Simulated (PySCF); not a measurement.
Results of a calculation; reference values are marked as such.
CH5GeO

The system: CH5GeO, a small molecule (built as: C site whose three back bonds go to GeH3, H, H; end group O); neutral, doublet. The structure, one conformer, was relaxed in the gas phase by PBE0-D3(BJ)/def2-SVP. No frequency run checks that it is a minimum.

SMILES: [O][CH2][GeH3]

Coordinates in Å:
```
C1      0.370   -0.079    1.020
Ge2    -0.336    0.059   -0.880
O3     -0.497   -0.875    1.593
H4      1.404   -0.472    0.878
H5      0.387    0.983    1.359
H6     -1.746    0.659   -0.823
H7      0.633    0.984   -1.641
H8     -0.349   -1.349   -1.487
```

EPR values by unrestricted B3LYP, IGLO-III on C O, def2-TZVP-core on Ge, pcH-1 on H (-core: s and p functions uncontracted, three tight s functions added).

Problem. Predict g and the largest hyperfine couplings. Where does the spin sit?

Solution. g = 2.0015, 2.0086, 2.0210. The spin sits on O3 (70 %, bonded to 1 C) by Mulliken populations.
```json
{"atom": "O3", "isotope": "17O", "isotropic (MHz)": "-46.4", "dipolar, principal values (MHz)": "-212.3, 105.1, 107.2"}
{"atom": "Ge2", "isotope": "73Ge", "isotropic (MHz)": "-79.8", "dipolar, principal values (MHz)": "-22.2, 10.6, 11.6"}
{"atom": "H7", "isotope": "1H", "isotropic (MHz)": "68.7", "dipolar, principal values (MHz)": "-3.2, 0.2, 3.1"}
{"atom": "H5", "isotope": "1H", "isotropic (MHz)": "56.1", "dipolar, principal values (MHz)": "-6.4, -4.0, 10.4"}
{"atom": "H4", "isotope": "1H", "isotropic (MHz)": "55.2", "dipolar, principal values (MHz)": "-6.4, -4.0, 10.4"}
{"atom": "C1", "isotope": "13C", "isotropic (MHz)": "-29.5", "dipolar, principal values (MHz)": "-12.6, -2.8, 15.3"}
```

Problem. How do the isotropic couplings move with BHandHLYP?

Solution. O3 -46.4 to -75.4 MHz, Ge2 -79.8 to -77.7 MHz, H7 68.7 to 61.0 MHz, H5 56.1 to 54.9 MHz.

Hyperfine couplings lack scalar relativity, which matters from Cu on.

Timing: of two timed runs behind this (inputs of 8 atoms), the shorter needed 80 s of wall time and the longer 84 s, on one thread of Arm Neoverse N1. The hosts were shared with other jobs.
